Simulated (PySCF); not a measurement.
Highest harmonic wavenumber (cm⁻¹) of eight silicon and germanium compounds: PBE-D3(BJ) beside PBE0-D3(BJ), computed with PySCF for isolated molecules in the bases named; differences from unrounded values. The eight are the first of their class met in an unordered collection, after screening for sound electronic states; none was chosen by its value. Each level has its own optimised geometry.

```tsv
molecule	basis	PBE0-D3(BJ)	PBE-D3(BJ)	difference
C2H5FN2Si, SMILES N[Si@@H]1C=N[C@@H]1F	def2-SVP	3742	3611	-131
C4H9FSi, SMILES [SiH3]/C(=C/CC)F	def2-SVP	3191	3098	-93
C₃H₇NSi, SMILES NC=C=C[SiH3]	def2-SVP	3689	3557	-132
C2H7ClOSi, SMILES C[C@@H](O)[SiH2]Cl	def2-SVP	3860	3677	-183
2,5-dihydro-1H-silol-1-amine (C₄H₉NSi), SMILES C1=CC[SiH](C1)N	def2-SVP	3704	3568	-136
Cl2H4Si2, SMILES Cl[SiH]([SiH3])Cl	def2-SVP	2259	2185	-74
Ge(H)(Br)(Me)2 (C2H7BrGe), SMILES [CH3][GeH]([CH3])[Br]	def2-SVP	3192	3106	-86
Ge(H)2(vinyl)(OH) (C2H6GeO), SMILES C=[CH][GeH2][OH]	def2-SVP	3912	3734	-179
```

PBE-D3(BJ) lies below PBE0-D3(BJ) in 8 and above it in 0 of the eight; the mean signed difference is -127 and the largest -183 cm⁻¹.
